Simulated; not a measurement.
The numbers below are computed, except where a source is named.
All-electron atom: Dy IV in [Kr] 4d10 4f9 5s2 5p5.75 6p0.25 (fractional occupations, a model configuration).

Level of theory: Dirac Kohn-Sham, PBEsol, spin-unpolarised, spherical densities, finite nucleus; open shells fill j = l - 1/2 first; Fermi nuclear charge, rms radius 5.2218 fm (a radial shooting solver on a logarithmic mesh with Libxc functionals).

Energy parts (eV):
part                      energy
total                 -330925.39
kinetic                362920.17
electron-nucleus      -813964.61
Hartree                127174.59
exchange-correlation    -7055.54

Orbitals (lengths in bohr, moments of r in powers of bohr; <r^-3> diverges for s and p1/2; r(90%) holds 90 % of the orbital's charge):
| orbital | occ. | eigenvalue (eV) | <r^-3> | r(90%) | <r^2> | <r> |
|---|---|---|---|---|---|---|
| 1s1/2 | 2 | -53602.49 | - | 0.0383 | 0.0006098 | 0.02112 |
| 2s1/2 | 2 | -8950.354 | - | 0.139 | 0.009467 | 0.08925 |
| 2p1/2 | 2 | -8515.635 | - | 0.123 | 0.006849 | 0.07439 |
| 2p3/2 | 4 | -7715.971 | 11000 | 0.132 | 0.008075 | 0.08145 |
| 3s1/2 | 2 | -2018.985 | - | 0.344 | 0.06283 | 0.2342 |
| 3p1/2 | 2 | -1829.058 | - | 0.336 | 0.05831 | 0.2239 |
| 3p3/2 | 4 | -1663.040 | 2365 | 0.355 | 0.06527 | 0.2372 |
| 3d3/2 | 4 | -1335.957 | 400.1 | 0.327 | 0.05174 | 0.2097 |
| 3d5/2 | 6 | -1299.695 | 352.8 | 0.333 | 0.05367 | 0.2138 |
| 4s1/2 | 2 | -426.6341 | - | 0.761 | 0.3169 | 0.5296 |
| 4p1/2 | 2 | -351.6718 | - | 0.786 | 0.3320 | 0.5399 |
| 4p3/2 | 4 | -314.4004 | 531.5 | 0.830 | 0.3703 | 0.5704 |
| 4d3/2 | 4 | -190.7886 | 76.75 | 0.905 | 0.4207 | 0.6019 |
| 4d5/2 | 6 | -184.0192 | 66.61 | 0.921 | 0.4357 | 0.6127 |
| 4f5/2 | 6 | -36.7609 | 9.883 | 1.36 | 0.8222 | 0.7978 |
| 4f7/2 | 3 | -35.8129 | 9.499 | 1.38 | 0.8477 | 0.8093 |
| 5s1/2 | 2 | -79.7529 | - | 1.83 | 1.817 | 1.272 |
| 5p1/2 | 2 | -58.7527 | - | 2.05 | 2.248 | 1.411 |
| 5p3/2 | 3.75 | -53.5081 | 74.05 | 2.18 | 2.537 | 1.499 |
| 5d3/2 | 0 | -26.1726 | 5.879 | 3.11 | 4.906 | 2.064 |
| 5d5/2 | 0 | -25.6641 | 5.072 | 3.17 | 5.086 | 2.103 |
| 5f5/2 | 0 | -9.7872 | 0.2137 | 6.88 | 24.66 | 4.674 |
| 5f7/2 | 0 | -9.7673 | 0.2151 | 6.89 | 24.81 | 4.690 |
| 6s1/2 | 0 | -23.6908 | - | 4.30 | 10.23 | 3.029 |
| 6p1/2 | 0.25 | -18.7072 | - | 4.99 | 13.67 | 3.500 |
| 6p3/2 | 0 | -17.8275 | 12.71 | 5.21 | 14.96 | 3.664 |

The highest occupied level is 6p1/2 at -18.707 eV. The configuration is held as typed, so some empty levels lie below it. The density falls to 0.001 e/bohr^3 at r = 3.45 bohr. The electron density at the nucleus is 7.393e+05 e/bohr^3.

The calculation behind this took 0.24 s on one thread of Arm Neoverse N1. The host was shared, so the time is rough.
